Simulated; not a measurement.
Values are calculated unless marked as measured or tabulated.
Pr4+, 55 electrons, occupied as [Xe] 4f1. Level of theory: scalar-relativistic Kohn-Sham, r2SCAN, spin-unpolarised, spherical densities, finite nucleus; meta-GGA in the generalised Kohn-Sham scheme; Fermi nuclear charge, rms radius 4.8919 fm (a radial shooting solver on a logarithmic mesh with Libxc functionals).

Local quantities along the radius. ELF = 1/(1 + alpha^2) is the electron localisation function; alpha = (tau - tau_W)/tau_unif compares the Pauli kinetic energy density with that of the uniform gas. tau is taken from the large components.

```
   r/bohr * ELF (the largest magnitude, 0.999, reaches the edge; | marks zero)
 0.001539 |                                                      *
 0.002069 |                                                      *
 0.002782 |                                                      *
  0.00374 |                                                      *
 0.005029 |                                                      *
 0.006761 |                                                      *
  0.00909 |                                                      *
  0.01222 |                                                     *
  0.01643 |                                                  *
  0.02227 |                                     *
  0.02994 |                    *
  0.04025 |                  *
  0.05412 |                                *
  0.07276 |                                        *
  0.09782 |                                *
   0.1315 |                 *
   0.1768 |                             *
   0.2377 |                                         *
   0.3196 |                         *
   0.4297 |            *
   0.5777 |                                       *
   0.7768 |                                  *
    1.044 |              *
    1.404 |                                 *
    1.888 |                                           *
    2.538 |                          *
    3.412 | *
    4.588 *
```

On this mesh the ELF has minima near r = 0.035, 0.13, 0.37, 1.0 bohr, which separate the shells, and maxima near 0.073 (0.75), 0.24 (0.76), 0.67 (0.75), 1.9 (0.80).

The calculation behind this took 0.16 s on one thread (processor not recorded).
